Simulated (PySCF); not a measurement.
Computed vibrations of [Ce(COT)2]−

[Ce(COT)2]− (singlet in the valence; each metal's 4f electrons, 1 of them, lie in its core potential, out of spins and levels). PySCF 2.14.0, RKS PBE0, Ce lcecp-1-SVP with ECP47, C def2-SVP, H def2-SVP; non-relativistic Hamiltonian with scalar-relativistic core potentials where named; density fitting; no spin-orbit coupling. Central differences of gradients.

```xyz
33

Ce    0.0000    0.0000    0.0000
C     1.7841    0.4795    2.1095
C     0.9225    1.6006    2.1095
C    -0.4795    1.7841    2.1095
C    -1.6006    0.9225    2.1095
C    -1.7841   -0.4795    2.1095
C    -0.9225   -1.6006    2.1095
C     0.4795   -1.7841    2.1095
C     1.6006   -0.9225    2.1095
H     2.8388    0.7630    2.0299
H     1.4678    2.5468    2.0299
H    -0.7630    2.8388    2.0299
H    -2.5468    1.4678    2.0299
H    -2.8388   -0.7630    2.0299
H    -1.4678   -2.5468    2.0299
H     0.7630   -2.8388    2.0299
H     2.5468   -1.4678    2.0299
C     1.7841   -0.4795   -2.1095
C     0.9225   -1.6006   -2.1095
C    -0.4795   -1.7841   -2.1095
C    -1.6006   -0.9225   -2.1095
C    -1.7841    0.4795   -2.1095
C    -0.9225    1.6006   -2.1095
C     0.4795    1.7841   -2.1095
C     1.6006    0.9225   -2.1095
H     2.8388   -0.7630   -2.0299
H     1.4678   -2.5468   -2.0299
H    -0.7630   -2.8388   -2.0299
H    -2.5468   -1.4678   -2.0299
H    -2.8388    0.7630   -2.0299
H    -1.4678    2.5468   -2.0299
H     0.7630    2.8388   -2.0299
H     2.5468    1.4678   -2.0299
```

Run from Python with OMP_NUM_THREADS=8. Where DIIS fails, smearing, a level shift and second-order steps follow.
It took 8.7 min on 8 threads of Arm Neoverse V1, on a shared host.

Task: What are the harmonic wavenumbers and infrared intensities?

Result: Modes are labelled in D8; negative numbers are unstable modes, those under 60 cm⁻¹ near the noise; a finer grid moves soft modes by up to 10 cm⁻¹.
```csv
cm⁻¹,km/mol,symmetry
22,0.0,a1
56,3.0,e1
56,3.0,e1
177,4.1,e1
177,4.1,e1
179,0.0,a1
187,0.0,e1
187,0.0,e1
231,137.6,a2
244,0.0,e2
244,0.0,e2
264,0.0,e2
264,0.0,e2
357,0.0,e2
357,0.0,e2
371,0.0,e2
371,0.0,e2
528,0.0,e3
528,0.0,e3
540,0.0,e3
540,0.0,e3
602,0.0,b1
609,0.0,b2
688,369.1,a2
702,0.0,a1
750,0.0,e1
750,0.0,e1
761,7.0,e1
761,7.0,e1
772,15.2,a2
774,0.0,e3
774,0.0,e3
776,0.0,a1
777,0.0,e3
777,0.0,e3
815,0.0,e2
815,0.0,e2
834,0.0,e2
834,0.0,e2
908,0.0,e3
908,0.0,e3
912,0.0,e3
912,0.0,e3
925,0.0,e1
925,0.0,e1
929,45.3,e1
929,45.3,e1
938,0.0,b1
940,0.0,b2
996,0.0,b1
997,0.0,b2
1197,0.0,e2
1197,0.0,e2
1200,0.0,e2
1200,0.0,e2
1305,0.0,b2
1305,0.0,b1
1314,0.0,e3
1314,0.0,e3
1314,0.0,e3
1314,0.0,e3
1389,0.0,a1
1389,0.0,a2
1445,1.9,e1
1445,1.9,e1
1445,1.5,e1
1445,1.5,e1
1541,0.0,e2
1541,0.0,e2
1545,0.0,e2
1545,0.0,e2
1548,0.0,e3
1548,0.0,e3
1550,0.0,e3
1550,0.0,e3
1669,0.0,b2
1678,0.0,b1
3151,0.0,b1
3151,0.0,b2
3155,0.0,e3
3155,0.0,e3
3156,0.0,e3
3156,0.0,e3
3168,0.0,e2
3168,0.0,e2
3169,0.0,e2
3169,0.0,e2
3184,1.2,e1
3184,1.2,e1
3185,132.5,e1
3185,132.5,e1
3192,11.7,a2
3193,0.0,a1
```

Task: Is this a minimum?

Result: Yes, within the noise of the softest modes. Ideal gas at 298.15 K and 1 bar: S = 506.5 J/(mol K), Cp = 269.7 J/(mol K), H − H(0 K) = 43.0 kJ/mol (rigid rotor, harmonic modes, spin degeneracy alone, that of the 4f electrons in the core included; the modes under 60 cm⁻¹ make these uncertain).

An lcecp potential fixes the number of 4f electrons, so in runs with it no electron can move into or out of that shell.
